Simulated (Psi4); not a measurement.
**MP2, SCS-MP2 and SOS-MP2 from spin components**

System: BF₄, charge -1, singlet, geometry from GFN2-xTB (a gas-phase anion that holds its extra electron strongly). Level: MP2/def2-SVP run with Psi4. Sums are taken with unrounded values, so a last digit can differ.

Here is a job for Psi4.
```
memory 2 GB

molecule {
-1 1
F     0.89078177    0.53153739   -0.92508546
B    -0.00000000   -0.00000000   -0.00000000
F    -0.83024292   -0.91871079   -0.63124832
F     0.70834924   -0.63533727    1.01311163
F    -0.76888809    1.02251067    0.54322215
}

set {
  basis def2-svp
  freeze_core true
}

energy('mp2')
print_variables()
```

It gave an SCF energy of -422.394595 Eh, a same-spin correlation energy of -0.231628 Eh and an opposite-spin one of -0.594506 Eh.

Question: Work out the MP2, SCS-MP2 (6/5 and 1/3) and SOS-MP2 (1.3 and 0) correlation and total energies.

Answer: MP2: -0.594506 + (-0.231628) = -0.826134 Eh, total -423.220729 Eh, as the program printed. SCS-MP2: 1.2 × (-0.594506) + (-0.231628)/3 = -0.790616 Eh, total -423.185211 Eh. SOS-MP2: 1.3 × (-0.594506) = -0.772857 Eh, total -423.167452 Eh. Opposite spins carry 72 % of the MP2 correlation; same-spin pairs are already kept apart by exchange.
